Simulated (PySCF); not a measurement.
Dipole response of Pu⁷⁹⁺ (plutonium, charge +79)

[Ne] 3s2 3p3, high-spin 4S determinant. All numbers are calculated (PySCF 2.14, scalar relativity by spin-free X2C-1e, in an uncontracted even-tempered set (16 s from 29 bohr⁻², ratio 2.5; 13 p from 37 bohr⁻², ratio 2.5; 4 d from 140 bohr⁻², ratio 2.7; 4 f from 210 bohr⁻², ratio 2.7)). Coupled (time-dependent) response in atomic units; α is the mean over directions.

```csv
method,mean α (bohr³),C₆ (like pair),S(−4)
UHF,0.0004956,1.017e-05,2.198e-07
PBE0,0.0004922,1.009e-05,2.158e-07
```

S(−4) is the Cauchy moment in α(ω) = α(0) + S(−4) ω² + …

α(iu) at PBE0:

| u (hartree) | α(iu) (bohr³) |
| --- | --- |
| 0 | 0.0004922 |
| 6.00 | 0.0004846 |
| 12.0 | 0.0004633 |
| 24.0 | 0.0003960 |
| 36.0 | 0.0003227 |
| 48.0 | 0.0002602 |
| 60.0 | 0.0002118 |
| 90.0 | 0.0001372 |
| 120 | 9.911e-05 |
| 180 | 6.388e-05 |
| 300 | 3.847e-05 |

A single London oscillator, α(iu) = α/(1 + u²/ω²), gives C₆ = (3/4) ω α². Matching the computed C₆ needs ω = 4 × 1.009e-05 / (3 × 0.0004922²) = 55.5 hartree.

For an ion, C₆ is the dispersion term alone; charge-induced terms of lower order in 1/R come first.

Spin-orbit coupling, which splits the p, d and f shells strongly at this Z, is absent. Spin-orbit coupling is strong in this species (close to jj coupling), so the high-spin LS determinant is a model state, not a physical level.
